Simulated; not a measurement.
Input file for Al(OH)3(PH3) (AlH₆O₃P), SMILES P.[OH][Al]([OH])[OH] (of its parts, which are bonded in the computed structure), neutral, multiplicity 1, PBE0-D3(BJ)/def2-SVP.

Input:
```yaml
crystal:
  periodic: [false, false, false]
  atoms:
    - {symbol: Al, position_ang: [0.09684848, 0.35833755, 0.60523624]}
    - {symbol: O, position_ang: [1.75424616, 0.27565572, 0.66657825]}
    - {symbol: H, position_ang: [2.64583700, 0.51614951, 0.85249035]}
    - {symbol: O, position_ang: [-0.76149338, -0.92429040, 1.25318397]}
    - {symbol: H, position_ang: [-1.16677011, -1.39618726, 1.96318054]}
    - {symbol: O, position_ang: [-0.70290491, 1.78108067, 0.32604544]}
    - {symbol: H, position_ang: [-1.01043395, 2.67078550, 0.31457949]}
    - {symbol: P, position_ang: [-0.20348188, -0.78817077, -1.51785825]}
    - {symbol: H, position_ang: [0.27512969, -2.08188511, -1.51713533]}
    - {symbol: H, position_ang: [0.22439348, -0.48464605, -2.79993357]}
    - {symbol: H, position_ang: [-1.49374100, -1.11961111, -1.87984022]}
basis:
  gaussian:
    orbitals: def2-SVP
hamiltonian:
  xc: pbe0
  dispersion: d3bj
relax: {f_tol: 0.002, max_steps: 200}
```

Log of the run:

```
WARN dft: RAYON_NUM_THREADS=1 ignored (pool sized by the plan → 1); use --threads N
Functional definition: PBE0
integrals: 0.06 GiB planned
1086 factors; integrals over basis functions are off by at most 2.8e-4 eV
mean field: 0.46 GiB planned
mean field evaluation 1: about -22092.1034 eV, gradient 8.8e1 eV
mean field evaluation 2: about -22071.3688 eV, gradient 1.3e2 eV
mean field evaluation 4: about -22105.3201 eV, gradient 3.4e0 eV
mean field evaluation 8: about -22105.3432 eV, gradient 3.6e-2 eV
mean field -22105.34321748 eV, -812.3563797025 hartree, gradient 2.3e-5 eV, S^2 0.000000; 0 other end points of the search recorded, 0 dependent functions left out
the calculation of the forces begins
reference -22105.34324832 eV, -812.3563808361 hartree; 29, 29 occupied and 79, 79 virtual orbitals, 1086 factors
relax step   1: F+E_penalty+E_count = -22105.54300942 eV  Δ(F+E_penalty+E_count) = +0.000e0 eV  max|allowed force component| = 9.321e-1 eV/Å  Δτ_max = 0.0000 Å  (24 SCF iters, accepted)
these checks for a lower state are left out or cut short: starts, cluster_reference, orbital_swaps, neighbouring_geometries, increment
integrals: 0.06 GiB planned
1086 factors; integrals over basis functions are off by at most 3.2e-4 eV
mean field: 0.46 GiB planned
mean field evaluation 16: about -22105.3593 eV, gradient 7.3e0 eV
mean field -22105.46288798 eV, -812.3607775124 hartree, gradient 8.0e-5 eV, S^2 0.000000; 0 other end points of the search recorded, 0 dependent functions left out
the calculation of the forces begins
[...]
integrals: 0.06 GiB planned
1086 factors; integrals over basis functions are off by at most 3.7e-4 eV
mean field: 0.46 GiB planned
mean field -22105.83482877 eV, -812.3744460843 hartree, gradient 1.5e-5 eV, S^2 0.000000; 0 other end points of the search recorded, 0 dependent functions left out
the calculation of the forces begins
reference -22105.83485981 eV, -812.3744472248 hartree; 29, 29 occupied and 79, 79 virtual orbitals, 1086 factors
relax step  29: F+E_penalty+E_count = -22106.03128300 eV  Δ(F+E_penalty+E_count) = -2.025e-2 eV  max|allowed force component| = 1.716e-1 eV/Å  Δτ_max = 0.2000 Å  (29 SCF iters, accepted)
these checks for a lower state are left out or cut short: starts, cluster_reference, orbital_swaps, neighbouring_geometries, increment
integrals: 0.06 GiB planned
1086 factors; integrals over basis functions are off by at most 3.5e-4 eV
mean field: 0.46 GiB planned
mean field -22105.84044890 eV, -812.3746526204 hartree, gradient 8.2e-6 eV, S^2 0.000000; 0 other end points of the search recorded, 0 dependent functions left out
the calculation of the forces begins
reference -22105.84047964 eV, -812.3746537500 hartree; 29, 29 occupied and 79, 79 virtual orbitals, 1086 factors
relax step  30: F+E_penalty+E_count = -22106.03724694 eV  Δ(F+E_penalty+E_count) = -5.964e-3 eV  max|allowed force component| = 1.655e-1 eV/Å  Δτ_max = 0.1421 Å  (27 SCF iters, accepted)
these checks for a lower state are left out or cut short: starts, cluster_reference, orbital_swaps, neighbouring_geometries, increment
integrals: 0.06 GiB planned
1086 factors; integrals over basis functions are off by at most 3.5e-4 eV
mean field: 0.46 GiB planned
mean field evaluation 192: about -22105.8405 eV, gradient 2.4e-5 eV
mean field -22105.84052320 eV, -812.3746553509 hartree, gradient 2.5e-5 eV, S^2 0.000000; 0 other end points of the search recorded, 0 dependent functions left out
the calculation of the forces begins
reference -22105.84055394 eV, -812.3746564805 hartree; 29, 29 occupied and 79, 79 virtual orbitals, 1086 factors
relax step  31: F+E_penalty+E_count = -22106.03731085 eV  Δ(F+E_penalty+E_count) = -6.391e-5 eV  max|allowed force component| = 1.633e-1 eV/Å  Δτ_max = 0.0009 Å  (18 SCF iters, accepted)
these checks for a lower state are left out or cut short: starts, cluster_reference, orbital_swaps, neighbouring_geometries, increment
integrals: 0.06 GiB planned
1086 factors; integrals over basis functions are off by at most 3.5e-4 eV
mean field: 0.46 GiB planned
mean field -22105.84467416 eV, -812.3748078955 hartree, gradient 3.3e-5 eV, S^2 0.000000; 0 other end points of the search recorded, 0 dependent functions left out
the calculation of the forces begins
reference -22105.84470496 eV, -812.3748090277 hartree; 29, 29 occupied and 79, 79 virtual orbitals, 1086 factors
relax step  32: F+E_penalty+E_count = -22106.04115284 eV  Δ(F+E_penalty+E_count) = -3.842e-3 eV  max|allowed force component| = 1.546e-2 eV/Å  Δτ_max = 0.0439 Å  (23 SCF iters, accepted)
these checks for a lower state are left out or cut short: starts, cluster_reference, orbital_swaps, neighbouring_geometries, increment
integrals: 0.06 GiB planned
1086 factors; integrals over basis functions are off by at most 3.5e-4 eV
mean field: 0.46 GiB planned
mean field -22105.84489944 eV, -812.3748161747 hartree, gradient 1.7e-5 eV, S^2 0.000000; 0 other end points of the search recorded, 0 dependent functions left out
the calculation of the forces begins
reference -22105.84493026 eV, -812.3748173073 hartree; 29, 29 occupied and 79, 79 virtual orbitals, 1086 factors
relax step  33: F+E_penalty+E_count = -22106.04137522 eV  Δ(F+E_penalty+E_count) = -2.224e-4 eV  max|allowed force component| = 5.640e-3 eV/Å  Δτ_max = 0.0192 Å  (24 SCF iters, accepted)
these checks for a lower state are left out or cut short: starts, cluster_reference, orbital_swaps, neighbouring_geometries, increment
integrals: 0.06 GiB planned
1086 factors; integrals over basis functions are off by at most 3.5e-4 eV
mean field: 0.46 GiB planned
mean field -22105.84497336 eV, -812.3748188911 hartree, gradient 1.7e-5 eV, S^2 0.000000; 0 other end points of the search recorded, 0 dependent functions left out
the calculation of the forces begins
reference -22105.84500418 eV, -812.3748200238 hartree; 29, 29 occupied and 79, 79 virtual orbitals, 1086 factors
relax step  34: F+E_penalty+E_count = -22106.04143173 eV  Δ(F+E_penalty+E_count) = -5.651e-5 eV  max|allowed force component| = 3.120e-2 eV/Å  Δτ_max = 0.0150 Å  (23 SCF iters, accepted)
these checks for a lower state are left out or cut short: starts, cluster_reference, orbital_swaps, neighbouring_geometries, increment
integrals: 0.06 GiB planned
1086 factors; integrals over basis functions are off by at most 3.5e-4 eV
mean field: 0.46 GiB planned
mean field -22105.84489785 eV, -812.3748161160 hartree, gradient 1.7e-5 eV, S^2 0.000000; 0 other end points of the search recorded, 0 dependent functions left out
the calculation of the forces begins
reference -22105.84492866 eV, -812.3748172483 hartree; 29, 29 occupied and 79, 79 virtual orbitals, 1086 factors
relax step  35: F+E_penalty+E_count = -22106.04136819 eV  Δ(F+E_penalty+E_count) = +6.354e-5 eV  max|allowed force component| = 8.333e-2 eV/Å  Δτ_max = 0.0186 Å  (24 SCF iters, rejected (line search))
these checks for a lower state are left out or cut short: starts, cluster_reference, orbital_swaps, neighbouring_geometries, increment
integrals: 0.06 GiB planned
1086 factors; integrals over basis functions are off by at most 3.5e-4 eV
mean field: 0.46 GiB planned
mean field -22105.84500060 eV, -812.3748198922 hartree, gradient 1.0e-5 eV, S^2 0.000000; 0 other end points of the search recorded, 0 dependent functions left out
the calculation of the forces begins
reference -22105.84503142 eV, -812.3748210246 hartree; 29, 29 occupied and 79, 79 virtual orbitals, 1086 factors
relax step  36: F+E_penalty+E_count = -22106.04147227 eV  Δ(F+E_penalty+E_count) = -4.054e-5 eV  max|allowed force component| = 4.179e-3 eV/Å  Δτ_max = 0.0089 Å  (22 SCF iters, accepted)
these checks for a lower state are left out or cut short: starts, cluster_reference, orbital_swaps, neighbouring_geometries, increment
integrals: 0.06 GiB planned
1086 factors; integrals over basis functions are off by at most 3.5e-4 eV
mean field: 0.46 GiB planned
mean field evaluation 224: about -22105.8450 eV, gradient 1.7e-5 eV
mean field -22105.84500126 eV, -812.3748199163 hartree, gradient 1.7e-5 eV, S^2 0.000000; 0 other end points of the search recorded, 0 dependent functions left out
the calculation of the forces begins
reference -22105.84503205 eV, -812.3748210480 hartree; 29, 29 occupied and 79, 79 virtual orbitals, 1086 factors
relax step  37: F+E_penalty+E_count = -22106.04147916 eV  Δ(F+E_penalty+E_count) = -6.888e-6 eV  max|allowed force component| = 2.886e-2 eV/Å  Δτ_max = 0.0121 Å  (24 SCF iters, accepted)
these checks for a lower state are left out or cut short: starts, cluster_reference, orbital_swaps, neighbouring_geometries, increment
integrals: 0.06 GiB planned
1086 factors; integrals over basis functions are off by at most 3.5e-4 eV
mean field: 0.46 GiB planned
mean field -22105.84503298 eV, -812.3748210819 hartree, gradient 4.6e-5 eV, S^2 0.000000; 0 other end points of the search recorded, 0 dependent functions left out
the calculation of the forces begins
reference -22105.84506377 eV, -812.3748222137 hartree; 29, 29 occupied and 79, 79 virtual orbitals, 1086 factors
relax step  38: F+E_penalty+E_count = -22106.04149564 eV  Δ(F+E_penalty+E_count) = -1.648e-5 eV  max|allowed force component| = 6.860e-3 eV/Å  Δτ_max = 0.0027 Å  (19 SCF iters, accepted)
these checks for a lower state are left out or cut short: starts, cluster_reference, orbital_swaps, neighbouring_geometries, increment
integrals: 0.06 GiB planned
1086 factors; integrals over basis functions are off by at most 3.5e-4 eV
mean field: 0.46 GiB planned
mean field -22105.84503080 eV, -812.3748210020 hartree, gradient 1.8e-5 eV, S^2 0.000000; 0 other end points of the search recorded, 0 dependent functions left out
the calculation of the forces begins
reference -22105.84506160 eV, -812.3748221337 hartree; 29, 29 occupied and 79, 79 virtual orbitals, 1086 factors
relax step  39: F+E_penalty+E_count = -22106.04149775 eV  Δ(F+E_penalty+E_count) = -2.119e-6 eV  max|allowed force component| = 2.474e-3 eV/Å  Δτ_max = 0.0010 Å  (18 SCF iters, accepted)
these checks for a lower state are left out or cut short: starts, cluster_reference, orbital_swaps, neighbouring_geometries, increment
integrals: 0.06 GiB planned
1086 factors; integrals over basis functions are off by at most 3.5e-4 eV
mean field: 0.46 GiB planned
mean field -22105.84502637 eV, -812.3748208390 hartree, gradient 4.8e-5 eV, S^2 0.000000; 0 other end points of the search recorded, 0 dependent functions left out
the calculation of the forces begins
reference -22105.84505716 eV, -812.3748219707 hartree; 29, 29 occupied and 79, 79 virtual orbitals, 1086 factors
relax step  40: F+E_penalty+E_count = -22106.04149920 eV  Δ(F+E_penalty+E_count) = -1.449e-6 eV  max|allowed force component| = 1.007e-3 eV/Å  Δτ_max = 0.0018 Å  (19 SCF iters, accepted)
integrals: 0.06 GiB planned
1086 factors; integrals over basis functions are off by at most 3.5e-4 eV
mean field: 0.46 GiB planned
mean field -22105.84502637 eV, -812.3748208390 hartree, gradient 4.8e-5 eV, S^2 0.000000; 1 other end points of the search recorded, 0 dependent functions left out
the calculation of the forces begins
reference -22105.84505716 eV, -812.3748219707 hartree; 29, 29 occupied and 79, 79 virtual orbitals, 1086 factors
Total energy: -22106.04153000 eV, -812.3820422142 hartree
Atom 0 at     0.074884     0.307291     0.623053 Å, force     0.000420     0.000505     0.000931 eV/Å
Atom 1 at     1.764134     0.598217     0.495868 Å, force    -0.000568     0.000127    -0.000292 eV/Å
Atom 2 at     2.385311     0.142930     1.066244 Å, force    -0.000455    -0.000048     0.000159 eV/Å
Atom 3 at    -0.458550    -0.979249     1.630445 Å, force     0.000302    -0.000140     0.000160 eV/Å
Atom 4 at    -1.280541    -0.912188     2.118628 Å, force     0.000096     0.000228    -0.000053 eV/Å
Atom 5 at    -1.002903     1.613349     0.328181 Å, force    -0.000162    -0.000291    -0.000095 eV/Å
Atom 6 at    -0.674114     2.507246     0.221809 Å, force     0.000488    -0.000132     0.000087 eV/Å
Atom 7 at    -0.225968    -0.876570    -1.602436 Å, force    -0.000150    -0.000422    -0.001007 eV/Å
Atom 8 at     0.428103    -2.115902    -1.816077 Å, force    -0.000034     0.000061     0.000171 eV/Å
Atom 9 at     0.177475    -0.220601    -2.792548 Å, force    -0.000005     0.000100     0.000036 eV/Å
Atom 10 at    -1.530202    -1.257306    -2.006641 Å, force     0.000067     0.000010    -0.000097 eV/Å
Dipole moment:    -0.070573    -0.277426    -0.521173 e Å
```

Self-consistency was reached.
